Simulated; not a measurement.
Values are calculated unless marked as measured or tabulated.
Species: Co IV. Configuration: [Ar] 3d6.

Code: a radial shooting solver on a logarithmic mesh with Libxc functionals. Model: non-relativistic Kohn-Sham, LDA (Slater exchange, VWN5 correlation), spin-polarised, spherical densities, point nucleus; open shells are filled with parallel spins first.

Energy parts (hartree):
part                       energy
total                 -1377.95676
kinetic                1376.42769
electron-nucleus      -3252.63186
Hartree                 553.84837
exchange-correlation    -55.60095

Orbitals (lengths in bohr, moments of r in powers of bohr):
| orbital | occ. | eigenvalue (hartree) | <r> | <r^2> | <1/r> |
|---|---|---|---|---|---|
| 1s up | 1 | -277.0382 | 0.05700 | 0.004355 | 26.47 |
| 1s down | 1 | -277.0374 | 0.05700 | 0.004355 | 26.47 |
| 2s up | 1 | -33.84886 | 0.2595 | 0.07939 | 5.690 |
| 2s down | 1 | -33.75699 | 0.2591 | 0.07914 | 5.700 |
| 2p up | 3 | -29.61004 | 0.2267 | 0.06307 | 5.654 |
| 2p down | 3 | -29.54022 | 0.2263 | 0.06281 | 5.663 |
| 3s up | 1 | -5.12559 | 0.7775 | 0.6970 | 1.820 |
| 3s down | 1 | -4.95414 | 0.7811 | 0.7040 | 1.810 |
| 3p up | 3 | -3.85362 | 0.8076 | 0.7667 | 1.703 |
| 3p down | 3 | -3.68569 | 0.8135 | 0.7790 | 1.690 |
| 3d up | 5 | -1.74356 | 0.9248 | 1.077 | 1.402 |
| 3d down | 1 | -1.58466 | 0.9542 | 1.156 | 1.372 |
| 4s up | 0 | -1.19888 | 2.166 | 5.292 | 0.6118 |
| 4s down | 0 | -1.14568 | 2.223 | 5.579 | 0.5934 |
| 4p up | 0 | -0.92049 | 2.463 | 6.880 | 0.5348 |
| 4p down | 0 | -0.87952 | 2.544 | 7.338 | 0.5152 |

The highest occupied level is 3d down at -43.121 eV. The spin density at the nucleus is -0.883 e/bohr^3 (1s -0.082, 2s -1.875, 3s 1.074), a Fermi contact field of -46.3 T.

Run time: the run behind this needed 0.18 s (wall time) on one thread (processor not recorded).
